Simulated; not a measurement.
The structure below was handed to an optimiser as a first guess. C2H9NSi2, drawn as CC/[SiH]=[SiH]/N.

```xyz
14

C     -1.4329    -0.5358    -0.1053
Si     0.2022     0.3666     0.0344
Si     1.9354    -0.6833     0.0477
N      3.4984     0.1739     0.1809
C     -2.5970     0.4456    -0.0957
H     -1.5300    -1.2381     0.7492
H     -1.4429    -1.1171    -1.0513
H      0.2303     1.8333     0.1343
H      1.9063    -2.1498    -0.0522
H      3.5187     1.2147     0.2519
H      4.3905    -0.3671     0.1877
H     -2.6069     1.0244     0.8526
H     -3.5528    -0.1131    -0.1795
H     -2.5194     1.1458    -0.9548
```
Charge 0, spin multiplicity 1.

Task: Where does a relaxation with PBE0/def2-TZVP, restricted take it?

Result: After 8 energy evaluations the energy has fallen by 11.0 kcal/mol and the intended bonds are there. The end point (Cs): saddle of order 3, 249i, 152i, 57i cm⁻¹. The lowest imaginary mode moves mainly H8, H9, H11. The symmetry of the start probably held the run here.
Pushed off the saddle, the structure relaxes by a further 4.15 kcal/mol and now the bonds are those of the previous point (now against before: Si–Si 2.20 against 2.14 Å; sorted bond angles differing by up to 10°; C–C–Si–Si torsions 158° against 180°). The end point (C1): minimum.

Final geometry:
Distances (Å): C1–Si2 1.901, C1–C5 1.527, C1–H6 1.094, C1–H7 1.093, Si2–Si3 2.203, Si2–H8 1.498, Si3–N4 1.700, Si3–H9 1.488, N4–H10 1.006, N4–H11 1.006, C5–H12 1.093, C5–H13 1.094, C5–H14 1.093; angles (°): Si2–C1–C5 112.2, Si2–C1–H6 108.0, Si2–C1–H7 109.4, C5–C1–H6 110.2, C5–C1–H7 110.3, H6–C1–H7 106.6, C1–Si2–Si3 114.8, C1–Si2–H8 110.3, Si3–Si2–H8 109.8, Si2–Si3–N4 126.0, Si2–Si3–H9 120.4, N4–Si3–H9 106.2, Si3–N4–H10 122.6, Si3–N4–H11 123.3, H10–N4–H11 113.0, C1–C5–H12 111.5, C1–C5–H13 111.3, C1–C5–H14 111.5, H12–C5–H13 107.7, H12–C5–H14 107.3, H13–C5–H14 107.4.

Another start of this set ends 20.7 kcal/mol lower at this level (CC[Si@H]1N[SiH2]1; C1). Bonds are judged by distance (1.2 times the sum of covalent radii, 1.32 for bridging hydrogen, 1.5 where pieces are held stiffly; atoms across a flat four-ring of two O, N, S or halogen bridges, and doubly bridged s-block atoms, are not joined).
